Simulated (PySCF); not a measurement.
# Computed structure and properties of Nd(CH3)3

System: Nd(CH3)3 (singlet in the valence; each metal's 4f electrons, 3 of them, lie in its core potential, out of spins and levels); start: displaced along the imaginary mode (C3). Method: PySCF 2.14.0, RKS PBE, Nd lcecp-1-SVP with ECP49, C def2-SVP, H def2-SVP; non-relativistic Hamiltonian with scalar-relativistic core potentials where named; density fitting; no spin-orbit coupling.

Input of the relaxation:

```python
mol = gto.M(atom='''
Nd    -0.00000     0.00000    -0.03133
C      2.45159    -0.02755     0.10421
H      2.83171     0.36315    -0.89437
H      2.90397     0.66925     0.87420
H      2.93477    -1.03276     0.25000
C     -1.20194     2.13692     0.10421
H     -1.73035     2.27076    -0.89437
H     -2.03157     2.18028     0.87420
H     -0.57299     3.05797     0.25000
C     -1.24966    -2.10937     0.10421
H     -1.10135    -2.63391    -0.89437
H     -0.87239    -2.84953     0.87420
H     -2.36178    -2.02521     0.25000''',
    basis={'Nd': 'lcecp-1-SVP', 'C': 'def2-SVP', 'H': 'def2-SVP'},
    ecp={'Nd': 'lcecp-1-SVP'},
    charge=0, spin=0)
mf = dft.RKS(mol, xc='PBE')
mf.grids.atom_grid = (50, 194)  # f atoms: unpruned, at least (60, 302)
mf = mf.density_fit()  # fitting sets: Nd AutoAux, C def2-universal-JKFIT, H def2-universal-JKFIT
mf.conv_tol = 1e-08; mf.max_cycle = 55
mf.kernel(dm0)  # dm0: converged density of the start geometry
# quasi-Newton relaxation in Cartesian coordinates to a largest gradient under 0.00045 Eh/bohr, steps kept in the point group
```

Run from Python with OMP_NUM_THREADS=2; the lines above give its settings. Where DIIS fails, smearing, a level shift and second-order steps follow.
It took 120 s on 2 threads of Arm Neoverse V2 (shared host), from the converged density of the start.

Course of the relaxation:

| step | energy above end (eV) | largest force component within the symmetry (eV/Å) |
| --- | --- | --- |
| 0 | 0.2856 | 0.420 |
| 1 | 0.2430 | 0.219 |
| 2 | 0.2128 | 0.241 |
| 3 | 0.1630 | 0.439 |
| 4 | 0.1459 | 0.492 |
| 5 | 0.0965 | 0.436 |
| 6 | 0.0415 | 0.161 |
| 7 | 0.0339 | 0.482 |
| 17 | 0.0023 | 0.048 |
| 18 | 0.0013 | 0.057 |
| 19 | 0.0006 | 0.052 |
| 20 | 0.0002 | 0.028 |
| 21 | 0.0000 | 0.010 |
| 22 | 0.0000 | 0.003 |
(The steps between are left out.)

Relaxed geometry (C3):

```xyz
13

Nd    0.0000    0.0000   -1.0028
C     2.1927    0.0021    0.0226
H     3.0212    0.2503   -0.6828
H     2.2363    0.7542    0.8440
H     2.4346   -0.9876    0.4741
C    -1.0982    1.8979    0.0226
H    -1.7274    2.4913   -0.6828
H    -1.7713    1.5597    0.8440
H    -0.3620    2.6023    0.4741
C    -1.0946   -1.9000    0.0226
H    -1.2938   -2.7416   -0.6828
H    -0.4651   -2.3138    0.8440
H    -2.0726   -1.6147    0.4741
```

| contact | Å |
| --- | --- |
| Nd1–C2 (CH3) | 2.421 |
| Nd1–C6 (CH3) | 2.421 |
| Nd1–C10 (CH3) | 2.421 |

On the finer grid (75, 302):

The HOMO is -4.94 eV. The LUMO is -2.11 eV and the dipole about the centre of mass is 4.35 D. The set of Mulliken populations of Nd1 outside the core potential is s 2.45, p 6.14, d 1.53, f 0.03 and the D3(BJ) dispersion energy (not in the energies) is -0.225 eV.

```tsv
atom	Mulliken (e)	Löwdin (e)	spin (e)
Nd1	0.85	0.60	0.00
C2	-0.44	-0.34	0.00
H3	0.04	0.04	0.00
H4	0.06	0.05	0.00
H5	0.06	0.05	0.00
C6	-0.44	-0.34	0.00
H7	0.04	0.04	0.00
H8	0.06	0.05	0.00
H9	0.06	0.05	0.00
C10	-0.44	-0.34	0.00
H11	0.04	0.04	0.00
H12	0.06	0.05	0.00
H13	0.06	0.05	0.00
```

The 4f levels lie in the core potential and are missing. Their spin isn't counted.

On the grid (50, 194), as all that follows. Harmonic modes: a minimum within the noise of the softest modes; lowest 44 cm⁻¹ (negative: unstable), highest 3025 cm⁻¹, zero-point energy 2.607 eV.

Taking off one CH3 (charge -1, singlet; the rest: singlet) in vacuum, both parts rigid, costs 9.22 eV; the small basis without counterpoise inflates it. Most of it is the attraction of opposite charges; other ways to part are cheaper, and one spin state was tried for the rest.

Rigid scan of CH3 along the line from its metal:

distance to C2 (Å), energy (eV) and a bar:
```
     2.12      0.531 #######
     2.22      0.207 ###
     2.32      0.046 #
     2.42      0.000 
     2.52      0.036 
     2.62      0.128 ##
     2.82      0.413 #####
     3.12      0.936 ############
     3.52      1.613 #####################
     4.02      2.296 ##############################
```

One start shape was tried, so this needn't be the lowest isomer.

An lcecp potential fixes the number of 4f electrons, so in runs with it no electron can move into or out of that shell.
